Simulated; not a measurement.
Coupled-cluster diagnostics for cis-MoO2(S2COMe)2 (C4H6MoO4S4).

Geometry of the singlet (PBE-D4/def2-SVP):

```xyz
19

Mo   -1.3510   -0.6361   -1.4968
O    -2.6390   -1.7413   -1.6144
O    -0.9090   -0.1723   -3.0769
S    -0.9623   -1.2672    1.1271
C     0.3738   -2.0895    0.5105
O     1.1461   -2.7890    1.3309
C     2.2695   -3.5110    0.8023
S     0.7193   -1.9808   -1.1926
H     2.7184   -4.0385    1.6620
H     1.9368   -4.2392    0.0343
H     3.0055   -2.8131    0.3533
S    -2.7474    1.1745   -0.5700
C    -1.3193    2.1075   -0.2340
O    -1.5508    3.3118    0.2713
C    -0.4280    4.1468    0.5947
S     0.2045    1.4531   -0.5360
H    -0.8574    5.0813    0.9964
H     0.2152    3.6530    1.3516
H     0.1749    4.3500   -0.3136
```

In the def2 sets Mo takes a core potential; there is no spin–orbit coupling. Correlated methods freeze 28 core orbitals; core or outer-core shells of Mo are correlated, in sets that lack core-valence functions.

Q: Estimate the CCSD(T) correlation energy, the shares of MP2 and (T), T1 and the reference's ⟨S²⟩ for: charge 0, singlet, own geometry in def2-SVP; and the rough time on 2 threads of AMD EPYC 7R13 on a shared host and a share (18 GiB) of an NVIDIA H100 80GB HBM3.

A: 
```
                          state     basis  correlation (eV)  MP2 share (%)  (T) share (%)     T1  ⟨S²⟩ (pure)  wall time                  remarks
charge 0, singlet, own geometry  def2-SVP           -65.466           96.8            5.0  0.022  0.00 (0.00)       18 s  restricted SCF unstable
```
Customary marks for T1 are 0.02 (closed shells), 0.045 (open shells) and about 0.05 (3d metals). T1 exceeds 0.02 in 1 of 1 rows and 0.045 in 0; the higher it lies, the less the single-reference result can be trusted.
